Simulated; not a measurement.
Program: an electronic-structure code.

The input (input.yaml):

```yaml
crystal:
  periodic: [false, false, false]
  atoms:
    - { symbol: Ge, position_ang: [0.328808, 0.056979, -0.271035] }
    - { symbol: F, position_ang: [0.136804, -0.088003, 1.435865] }
    - { symbol: Cl, position_ang: [2.414661, -0.028155, -0.638996] }
    - { symbol: Cl, position_ang: [-0.446212, 1.914134, -0.907895] }
    - { symbol: Cl, position_ang: [-0.628937, -1.588913, -1.19589] }
    - { symbol: S, position_ang: [-3.203607, 0.096852, 1.15922] }
    - { symbol: H, position_ang: [-3.211931, -1.234359, 0.941223] }
    - { symbol: H, position_ang: [-2.179885, -0.001338, 2.031806] }
basis:
  gaussian: { orbitals: def2-SVP }
hamiltonian:
  xc: pbe0
  dispersion: d4
neb:
  order_check: false
  images: 9
  f_tol: 0.05
  max_iterations: 8
  spring: 0.1
  final_atoms:
    - { symbol: Ge, position_ang: [-0.59666752, -0.15839388, -0.60730612] }
    - { symbol: F, position_ang: [-0.40205593, 1.06772201, 2.49885229] }
    - { symbol: Cl, position_ang: [1.11178838, -1.04370251, 0.30084695] }
    - { symbol: Cl, position_ang: [-0.34385894, 1.92440402, -0.91420041] }
    - { symbol: Cl, position_ang: [-0.85940082, -1.10359444, -2.50541918] }
    - { symbol: S, position_ang: [-2.41172428, -0.441471, 0.63426182] }
    - { symbol: H, position_ang: [-2.11081637, -1.73519514, 0.89221944] }
    - { symbol: H, position_ang: [-1.17756352, 0.61742794, 2.25504322] }
  initial_path: idpp
  optimiser: quickmin
```

Run as:

```bash
$ dft run input.yaml --threads 4 --pin off --max-ram 5120MiB --backend cpu --events-out ev --progress --plain --runs-dir out
```

Problem. What happens when this is run?

Solution. The program refused the input.

```
Error: YAML parse error: error: line 33 column 14: unknown variant `quickmin`, expected one of quadratic_models, fire, lbfgs
  --> <input>:33:14
   |
31 |     - { symbol: H, position_ang: [-1.17756352, 0.61742794, 2.25504322] }
32 |   initial_path: idpp
33 |   optimiser: quickmin
   |              ^ unknown variant `quickmin`, expected one of quadratic_models, fire, lbfgs
```

Cost: the PBE0-D4/def2-SVP path search behind this (8 atoms in its input) lasted 0.02 s of wall time on 4 threads of Arm Neoverse V1. The host was shared, and the program was a development build.
